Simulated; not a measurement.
XC4: PBE-D4/def2-TZVP single points on relaxed structures, gas phase. Each cluster is the lowest isomer that a short search found in that spin, judged at the geometry's level, and lower ones may exist. HOMO and LUMO are taken over both spins. Binding counts from free atoms in the multiplicity of their measured ground term, without zero-point energy. Singlets are spin-restricted. The spins of the ions were chosen, not always searched. A dash marks a value that wasn't run or was left out as unsound. The structures are stationary points that may keep the symmetry of their start. Remarks come from the PBE and PBE0 runs and from stability tests at other levels; not every state was tested.

```tsv
species	atoms	state	geometry	HOMO (eV)	LUMO (eV)	gap (eV)	vertical IE (eV)	binding per atom (eV)	lowest of the spins relaxed	point group (within 0.1 Å)	remarks
KC4	5	doublet; oxidised ion triplet	r2SCAN-D4/def2-SVP	-5.29	-4.91	0.38	8.38	4.92	doublet, of doublet/quartet	–	–
SiC4	5	singlet	r2SCAN-D4/def2-SVP	-6.67	-4.64	2.03	9.55	5.47	singlet, of singlet/triplet/quintet	C∞v	spin-contaminated (⟨S²⟩ up to 0.86) (+1 doublet), spin-contaminated (⟨S²⟩ up to 2.16) (triplet)
BeC4	5	singlet	PBE0-D4/def2-TZVP	-6.93	-4.37	2.56	10.10	5.14	singlet, of singlet/triplet/quintet	C2v	spin-contaminated (⟨S²⟩ up to 0.88) (+1 doublet)
BC4	5	doublet; oxidised ion triplet	r2SCAN-D4/def2-SVP	-6.90	-5.35	1.55	10.05	5.44	doublet, of doublet/quartet	C∞v	spin-contaminated (⟨S²⟩ up to 0.86), spin-contaminated (⟨S²⟩ up to 2.20) (+1 triplet), spin-contaminated (⟨S²⟩ up to 3.88) (quartet)
ScC4	5	doublet; oxidised ion singlet	PBE0-D4/def2-SVP	-3.97	-3.61	0.37	–	–	doublet, of doublet/quartet	–	restricted SCF unstable in HF (+1 singlet)
```

The gap (eV) runs from 0.37 (ScC4) to 2.56 (BeC4). The vertical IE (eV) runs from 8.38 (KC4) to 10.10 (BeC4).

Wall time of the runs with 5 atoms in the input, where recorded: PBE0-D4/def2-TZVP single point (5 runs), 0.85 to 11 s each on 2 to 4 threads; PBE-D4/def2-TZVP single point (16 runs), 0.6 to 12 s each on 2 to 4 threads; PBE0-D4/def2-TZVP relaxation, 5.5 s on 4 threads; r2SCAN-D4/def2-SVP relaxation (3 runs), 1.4 s to 2.8 min each on 2 to 4 threads; PBE0-D4/def2-SVP relaxation, 6 s on 4 threads. They ran on various Arm Neoverse and Intel Xeon processors. This isn't a like-for-like benchmark. The hosts were shared, and the program was a development build.
